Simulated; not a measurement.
`[SiH3]CBS` and `O[SiH2]CBS` differ in one atom or group.

PBE0-D4/def2-TZVP geometries, multiplicity 1. Each molecule was computed in one conformer, which needn't be the lowest.

```json
{"property": "LUMO energy (B3LYP/def2-TZVPP) / eV", "`[SiH3]CBS`": "-1.14"}
{"property": "HOMO energy (PBE0/def2-TZVPP) / eV", "`[SiH3]CBS`": "-8.00"}
{"property": "LUMO energy (ωB97M-V/def2-TZVPP) / eV", "`[SiH3]CBS`": "0.97"}
{"property": "size of the dipole moment (ωB97M-V/def2-TZVPP) / D", "`[SiH3]CBS`": "1.38"}
{"property": "HOMO energy (B3LYP/def2-TZVPP) / eV", "`[SiH3]CBS`": "-7.75"}
{"property": "LUMO energy (PBE/def2-TZVPP) / eV", "`[SiH3]CBS`": "-1.88"}
```

Problem. Give the same properties after the change, and the shifts. (An estimate is asked.)

Solution. The program gave:
```csv
property,`O[SiH2]CBS`,shift
LUMO energy (B3LYP/def2-TZVPP) / eV,-1.29,-0.15
HOMO energy (PBE0/def2-TZVPP) / eV,-7.96,0.04
LUMO energy (ωB97M-V/def2-TZVPP) / eV,0.78,-0.19
size of the dipole moment (ωB97M-V/def2-TZVPP) / D,1.39,0.01
HOMO energy (B3LYP/def2-TZVPP) / eV,-7.72,0.03
LUMO energy (PBE/def2-TZVPP) / eV,-2.00,-0.12
```

Dipoles are sizes alone; their direction can turn.

B3LYP here is the variant with VWN-RPA as its local correlation; programs differ in this.

Positive LUMOs are unbound, so they and the gaps depend on the basis.

Wall times of runs on species here (11 to 12 atoms): PBE0-D4/def2-TZVPP single point (2 runs), 1.4 to 4.9 s each on 2 to 4 threads; PBE0-D4/def2-TZVP vibrational analysis, 3.5 min on 2 threads. They ran on AMD EPYC 9R45 or Arm Neoverse V1. The hosts were shared, so the times are rough. The program was a development build.
